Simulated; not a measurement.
Consider the ligand exchange at a B–I bond: `BB(C)I` + HCl → `BB(C)Cl` + HI.

Isolated molecules relaxed with PBE0-D4/def2-TZVP; ΔE leaves out vibrations. CBS: MP2 limit from def2 TZ/QZ plus the TZ coupled-cluster correction, frozen cores. This one scheme is used for every species. DFT in def2-TZVPP. HSE06 is defined as in plane-wave codes. Elements past krypton have def2 core potentials. For I outer-core shells are correlated without core-valence functions, which leaves a few kJ/mol of doubt a bond. Close contacts that the SMILES don't draw, and that count in the energies: I···B 2.66 Å in `BB(C)I`.

Task: Is it downhill or uphill in electronic energy at CCSD(T)/CBS, and by how much? (Estimate.)

Result: The calculation gave: Nearly level: ΔE = -0.5 kcal/mol.

Task: What do these levels give: B97M-V, HSE06-D4, ωB97X-V, r2SCANh, r2SCAN0, MP2/def2-SVP? (Best estimate.)

Result: The calculation gave: B97M-V -2.6, HSE06-D4 -0.1, ωB97X-V -3.8, r2SCANh -0.8, r2SCAN0 -1.2, MP2/def2-SVP -4.6 kcal/mol.

Largest T1 diagnostic among the species: 0.012.

Leaving LDA and LC-ωPBE aside and taking each functional with its dispersion term where it has one, the values, not all of them listed here, spread over 5.4 kcal/mol, from CAM-B3LYP-D4 to PBE-D4. LDA lies +1.6 kcal/mol from PBE without D4. From BLYP to BHLYP (50 % exact exchange), in def2-TZVPP and without D4, ΔE moves by −2.2 kcal/mol. The D4 term adds +1.1 kcal/mol with B3LYP and +0.6 kcal/mol with PBE0; it sums over pairs of atoms, weighted by their polarisabilities, and B3LYP, whose exchange is more repulsive, gets the larger term.

B3LYP here is the variant with VWN-RPA as its local correlation; programs differ in this.

Wall-clock times of runs on species here (2 to 9 atoms): PBE-D4/def2-TZVPP single point (4 runs), 0.25 to 2.9 s each; CAM-B3LYP-D4/def2-TZVPP single point (4 runs), 0.25 to 3.7 s each; wB97X-V/def2-TZVPP single point (4 runs), 0.6 to 9.5 s each; PBE0-D4/def2-TZVP vibrational analysis (4 runs), 1.5 s to 2.2 min each. They ran on 2 threads of Arm Neoverse V1 or Intel Xeon 6975P-C (where recorded). Some hosts were shared, so the times are rough. The program was a development build.
